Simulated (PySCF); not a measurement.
Electron correlation in Ge²⁶⁺ (germanium, charge +26)

[He] 2s2 2p2, high-spin 3P determinant. All numbers are calculated (PySCF 2.14, the non-relativistic Hamiltonian (point nucleus), in an uncontracted even-tempered set (15 s from 7 bohr⁻², ratio 2.5; 9 p from 9.1 bohr⁻², ratio 2.5; 5 d from 38 bohr⁻², ratio 2.7; 4 f from 56 bohr⁻², ratio 2.7)). Frozen: nothing; 6 electrons correlated; the 10 highest virtual orbitals of each spin left out.

| level | correlation energy (mhartree) |
| --- | --- |
| CCSD | -255.36 |
| (T) | -0.94 |
| CCSD(T) | -256.30 |

Diagnostics: T1 = 0.00048, D1 = 0.0012, largest double amplitude 0.110.

**Question.** Is a single reference adequate?

**Answer.** Mostly. T1 lies below 0.03, but a double amplitude of this size points to a near-degeneracy that CCSD handles and MP2 describes poorly.

At this charge a non-relativistic calculation is a model, useful for the Z dependence of the correlation energy.

Spin-orbit coupling is strong in this species, so the high-spin LS determinant is a model state.
